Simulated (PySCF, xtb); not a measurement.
C3H5N2, SMILES c1[nH+][nH]cc1, charge +1.

GFN2-xTB (xtb) at its own geometry gives an orbital gap of 4.67 eV.

Geometry: TPSSh-D3(BJ)/def2-SVP. The isomer is the one that the SMILES or the coordinates give; other isomers of the formula were not compared.

What does PBE/def2-TZVP run with PySCF give? (Estimate from the structure and the level; the computed values follow.)

gap 5.11 eV (levels -12.33 and -7.22 eV).
